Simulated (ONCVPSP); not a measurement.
Logarithmic derivatives: polonium (Po), ONCV

```json
{
 "Element": "polonium (Po)",
 "Generator": "ONCVPSP 4.0.1",
 "Type": "optimised norm-conserving Vanderbilt (ONCV)",
 "Functional": "PBE",
 "Relativity": "scalar-relativistic",
 "Frozen core": "[Xe] 4f14",
 "Valence charge": "16",
 "Reference configuration": "5d10 6s2 6p3 (charge +1)",
 "Partial waves": "6s: rc 1.75 bohr, ncon 5, nbas 8, qcut 3.5 1/bohr, 3 projectors, debl 0.3 Ha; 6p: rc 2.10 bohr, ncon 4, nbas 8, qcut 3.2 1/bohr, 3 projectors, debl 2.5 Ha; 5d: rc 1.35 bohr, ncon 4, nbas 9, qcut 10.3 1/bohr, 3 projectors, debl 3.5 Ha; f scattering state at 0.05 Ha: rc 1.90 bohr, ncon 3, nbas 7, qcut 5.3 1/bohr, 2 projectors, debl 0.9 Ha",
 "Local potential": "polynomial inside 1.05 bohr (lpopt 5, dvloc0 4 Ha)",
 "Core correction": "Teter function, fcfact 4.5, rcfact 1.05"
}
```

In the s channel the program set the typed energies aside and used -0.918, 0.250, 0.550 Ha.

The phase is arctan(r·R′/R) of the radial function R(r), unwrapped; energies in Ha, scanned from -3 to 5 Ha. A pole is an energy at which the radial function vanishes at the test radius. The pseudo phase is shifted by a multiple of π to meet the all-electron one at the reference energy, and phase errors are pseudo minus all-electron; the curves can meet again beyond the range given. Levels narrower than the energy grid can be missing from the lists of poles.

**Question.** For each channel, where are the poles, and over which energies does the pseudopotential scatter like the atom?

**Answer.**

```json
{"channel": "s", "radius (bohr)": "1.77", "reference energy (Ha)": "-0.92", "poles, all-electron": "2.30", "poles, pseudo": "2.30", "unbroken range about the reference energy with phases within 0.05 rad": "the whole range", "phase error 1 Ha above the reference energy (rad)": "+0.000"}
{"channel": "p", "radius (bohr)": "2.13", "reference energy (Ha)": "-0.48", "poles, all-electron": "1.72", "poles, pseudo": "1.72", "unbroken range about the reference energy with phases within 0.05 rad": "the whole range", "phase error 1 Ha above the reference energy (rad)": "-0.000"}
{"channel": "d", "radius (bohr)": "1.37", "reference energy (Ha)": "-1.53", "poles, all-electron": "0.53", "poles, pseudo": "0.53", "unbroken range about the reference energy with phases within 0.05 rad": "the whole range", "phase error 1 Ha above the reference energy (rad)": "+0.000"}
{"channel": "f", "radius (bohr)": "1.93", "reference energy (Ha)": "0.05", "poles, all-electron": "1.88", "poles, pseudo": "1.89", "unbroken range about the reference energy with phases within 0.05 rad": "below 3.3", "phase error 1 Ha above the reference energy (rad)": "-0.000"}
```

Note: ghosts flagged at negative energy: s at -181.8 eV; GHOST(+) flagged for p at 68.2 eV, s at 245.0 eV. A true bound ghost makes a file unfit for plane-wave use.

Phases in the s channel:

```json
{"E (Ha)": "-2.98", "all-electron": "1.075", "pseudo": "1.075"}
{"E (Ha)": "-2.54", "all-electron": "0.942", "pseudo": "0.942"}
{"E (Ha)": "-2.10", "all-electron": "0.704", "pseudo": "0.704"}
{"E (Ha)": "-1.66", "all-electron": "0.246", "pseudo": "0.246"}
{"E (Ha)": "-1.22", "all-electron": "-0.416", "pseudo": "-0.416"}
{"E (Ha)": "-0.78", "all-electron": "-0.904", "pseudo": "-0.904"}
{"E (Ha)": "-0.34", "all-electron": "-1.161", "pseudo": "-1.161"}
{"E (Ha)": "0.10", "all-electron": "-1.303", "pseudo": "-1.303"}
{"E (Ha)": "0.54", "all-electron": "-1.393", "pseudo": "-1.393"}
{"E (Ha)": "0.98", "all-electron": "-1.454", "pseudo": "-1.454"}
{"E (Ha)": "1.42", "all-electron": "-1.501", "pseudo": "-1.501"}
{"E (Ha)": "1.86", "all-electron": "-1.538", "pseudo": "-1.538"}
{"E (Ha)": "2.30", "all-electron": "-1.571", "pseudo": "-1.571"}
{"E (Ha)": "2.74", "all-electron": "-1.600", "pseudo": "-1.600"}
{"E (Ha)": "3.18", "all-electron": "-1.629", "pseudo": "-1.629"}
{"E (Ha)": "3.62", "all-electron": "-1.658", "pseudo": "-1.658"}
{"E (Ha)": "4.06", "all-electron": "-1.691", "pseudo": "-1.691"}
{"E (Ha)": "4.50", "all-electron": "-1.729", "pseudo": "-1.729"}
{"E (Ha)": "4.94", "all-electron": "-1.778", "pseudo": "-1.778"}
```

The phases are scanned on a grid, which can step over a narrow ghost, so a range of agreement may be shorter than given.

The ONCVPSP run behind this needed 5.7 s (wall time) on one thread (processor not recorded).
